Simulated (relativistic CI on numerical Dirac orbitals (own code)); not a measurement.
**Forbidden transitions in Md14+**

Method of calculation: Dirac-Coulomb-Breit CI, KLI orbitals optimised for each configuration, QED by a radiative potential, unscaled Slater integrals (own radial code, finite nucleus).

CI space (outside the closed core [Xe] 4f14 5d10): 5f⁶6s²6p, 5f⁸6s, 5f⁶6s²7s. The list is cut by size and lacks configurations that can hold low levels.

| λ vac (nm) | Lower | Upper | Type | A (s⁻¹) | gf | Branching (%) |
| --- | --- | --- | --- | --- | --- | --- |
| 198.40 | 5f⁶6s²6p ⁶F°1/2 [1] | 5f⁶6s²6p ⁶F°3/2 [21] | M1 | 2.21e+02 | 5.21e-07 | 48.0 |
| 223.12 | 5f⁶6s²6p ⁶D°1/2 [2] | 5f⁶6s²6p ⁶F°3/2 [21] | M1 | 1.54e+02 | 4.59e-07 | 33.4 |
| 233.03 | 5f⁶6s²6p ⁶D°1/2 [2] | 5f⁶6s²6p ⁶D°1/2 [19] | M1 | 2.86e+02 | 4.66e-07 | 24.0 |
| 234.08 | 5f⁶6s²6p ⁸G°3/2 [3] | 5f⁶6s²6p ⁶F°5/2 [23] | M1 | 1.18e+02 | 5.80e-07 | 33.5 |
| 254.17 | 5f⁶6s²6p ⁸G°3/2 [3] | 5f⁶6s²6p ⁶D°1/2 [19] | M1 | 1.04e+02 | 2.02e-07 | 8.7 |
| 269.06 | 5f⁶6s²6p ⁸G°3/2 [3] | 5f⁶6s²6p ⁴G°5/2 [18] | M1 | 2.29e+02 | 1.49e-06 | 75.4 |
| 302.25 | 5f⁶6s²6p ⁸G°5/2 [4] | 5f⁶6s²6p ⁶I°7/2 [20] | M1 | 1.62e+02 | 1.78e-06 | 62.1 |
| 322.44 | 5f⁶6s²6p ⁸G°7/2 [6] | 5f⁶6s²6p ⁶F°5/2 [23] | M1 | 1.35e+02 | 1.26e-06 | 38.5 |
| 323.71 | 5f⁶6s²6p ⁸G°5/2 [4] | 5f⁶6s²6p ⁴G°5/2 [18] | M1 | 5.52e+01 | 5.21e-07 | 18.2 |
| 338.05 | 5f⁶6s²6p ⁸G°7/2 [6] | 5f⁶6s²6p ⁶I°9/2 [22] | M1 | 9.65e+01 | 1.65e-06 | 43.5 |
| 339.79 | 5f⁶6s²6p ⁶D°3/2 [5] | 5f⁶6s²6p ⁶D°1/2 [19] | M1 | 7.37e+02 | 2.55e-06 | 61.8 |
| 361.65 | 5f⁶6s²6p ⁸G°7/2 [6] | 5f⁶6s²6p ⁶I°7/2 [20] | M1 | 9.46e+01 | 1.48e-06 | 36.2 |
| 378.72 | 5f⁶6s²6p ⁸G°9/2 [7] | 5f⁶6s²6p ⁴K°11/2 [25] | M1 | 5.45e+01 | 1.41e-06 | 31.9 |
| 387.16 | 5f⁶6s²6p ⁸G°5/2 [4] | 5f⁶6s²6p ⁶F°3/2 [14] | M1 | 2.60e+02 | 2.33e-06 | 72.0 |
| 399.33 | 5f⁶6s²6p ⁶D°1/2 [2] | 5f⁶6s²6p ⁸G°1/2 [10] | M1 | 2.82e+02 | 1.35e-06 | 47.8 |
| 406.99 | 5f⁶6s²6p ⁸G°9/2 [7] | 5f⁶6s²6p ⁶I°9/2 [22] | M1 | 1.20e+02 | 2.99e-06 | 54.3 |
| 450.94 | 5f⁶6s²6p ⁶G°11/2 [8] | 5f⁶6s²6p ⁴K°11/2 [25] | M1 | 6.09e+01 | 2.23e-06 | 35.7 |
| 465.73 | 5f⁶6s²6p ⁸G°3/2 [3] | 5f⁶6s²6p ⁸G°1/2 [10] | M1 | 2.90e+02 | 1.88e-06 | 49.2 |
| 474.05 | 5f⁶6s²6p ⁸G°3/2 [3] | 5f⁶6s²6p ⁶D°5/2 [9] | M1 | 2.99e+01 | 6.05e-07 | 23.7 |
| 492.71 | 5f⁶6s²6p ⁸G°7/2 [6] | 5f⁶6s²6p ⁸D°9/2 [13] | M1 | 2.27e+01 | 8.25e-07 | 48.3 |
| 524.45 | 5f⁶6s²6p ⁶F°1/2 [1] | 5f⁶6s²6p ⁶D°3/2 [5] | M1 | 1.14e+02 | 1.88e-06 | 61.6 |
| 528.45 | 5f⁶6s²6p ⁶G°13/2 [11] | 5f⁶6s²6p ⁴K°11/2 [25] | M1 | 3.37e+01 | 1.69e-06 | 19.7 |
| 538.45 | 5f⁶6s²6p ⁶G°13/2 [11] | 5f⁶6s²6p ⁶M°15/2 [24] | M1 | 4.72e+01 | 3.29e-06 | 67.0 |
| 620.58 | 5f⁶6s²6p ⁶G°11/2 [8] | 5f⁶6s²6p ⁴K°11/2 [17] | M1 | 6.43e+01 | 4.45e-06 | 86.7 |
| 642.91 | 5f⁶6s²6p ⁸G°9/2 [7] | 5f⁶6s²6p ⁶F°11/2 [15] | M1 | 2.20e+01 | 1.64e-06 | 81.0 |
| 741.66 | 5f⁶6s²6p ⁶D°1/2 [2] | 5f⁶6s²6p ⁶D°3/2 [5] | M1 | 6.84e+01 | 2.26e-06 | 36.9 |
| 894.31 | 5f⁶6s²6p ⁶D°3/2 [5] | 5f⁶6s²6p ⁶D°5/2 [9] | M1 | 7.84e+01 | 5.64e-06 | 62.3 |
| 1008.4 | 5f⁶6s²6p ⁶G°13/2 [11] | 5f⁶6s²6p ⁶M°13/2 [16] | M1 | 5.00e+01 | 1.07e-05 | 78.9 |
| 1092.3 | 5f⁶6s²6p ⁶F°1/2 [1] | 5f⁶6s²6p ⁸G°3/2 [3] | M1 | 4.23e+01 | 3.03e-06 | 95.9 |
| 1593.9 | 5f⁶6s²6p ⁸G°3/2 [3] | 5f⁶6s²6p ⁸G°5/2 [4] | M1 | 2.77e+01 | 6.32e-06 | 100.0 |

Terms are leading LS components. Brackets give the number of a level in order of energy, since labels repeat. The list gives strong lines, with weight on those to low levels, among the lowest 200 of 2847 levels, so that lines to higher ones, which can be the strongest, are missing. Levels whose partners in the same complex of configurations lie outside the list can be far off, and so can their lines. Rates are taken at the computed energies, electric ones in the length gauge.

At this charge energies of transitions that change n are usually good to better than 1 %, and those within a shell (Δn = 0) to a few per cent. Terms inside the open d or f shell come out 10 to 20 % too wide with unscaled integrals. Levels and lines within the n = 5 or 6 shells can be off by up to 10 % or somewhat more, and those that change n by about 2 %, since core polarisation is missing.

LS names give the leading component of a level, which can be under half, so a name can repeat, a term be missing and a line seem to break the LS rules.

The run behind this needed 2.1 s (wall time) on one thread (processor not recorded).
